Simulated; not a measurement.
Reaction (cleavage of the Si–P bond): `CC[SiH2]P` + H–F → `CC[SiH2]F` + PH₃

Gas-phase electronic energies from the program, PBE0-D4/def2-TZVP geometries. CCSD(T)/CBS adds triple-zeta CCSD(T) − MP2 to the extrapolated MP2 energy (def2 sets, frozen cores). This one scheme is used for every species. Functionals use def2-TZVPP. Each species was taken in one conformer, which may not be the lowest.

| species | r2SCAN0-D4 energy (Eh) |
| --- | --- |
| `CC[SiH2]P` | -712.41345 |
| H–F | -100.43391 |
| `CC[SiH2]F` | -469.77419 |
| PH₃ | -343.11677 |

Q: Work out ΔE.

A: ΔE = (-469.77419) + (-343.11677) − (-712.41345) − (-100.43391) = -0.04360 Eh = -114.5 kJ/mol. CCSD(T)/CBS gives -112.4 kJ/mol.

Q: What do rigid-rotor, harmonic-oscillator terms from PBE0-D4/def2-TZVP frequencies (298.15 K, 1 bar) make of the CCSD(T)/CBS value? (An estimate is asked.)

A: the program gave: ΔZPE = -0.9 kJ/mol, ΔH = -115.7 kJ/mol, ΔS = 5 J/(mol·K), ΔG = -117.2 kJ/mol.

Largest T1 diagnostic among the species: 0.013.

At CCSD(T), def2-SVP lies −5.1 kJ/mol from the extrapolated value and def2-TZVPP −3.1 kJ/mol. From BLYP to BHLYP (50 % exact exchange), in def2-TZVPP and without D4, ΔE moves by −6.6 kJ/mol.

Wall times of runs on species here: PBE0-D4/def2-TZVP vibrational analysis (4 runs), 1.2 s to 2.8 min each. They ran on 2 to 4 threads of AMD EPYC 7R13 (where recorded), plus one NVIDIA H100 GPU for one of the runs. Some shared hosts and GPUs; development build.
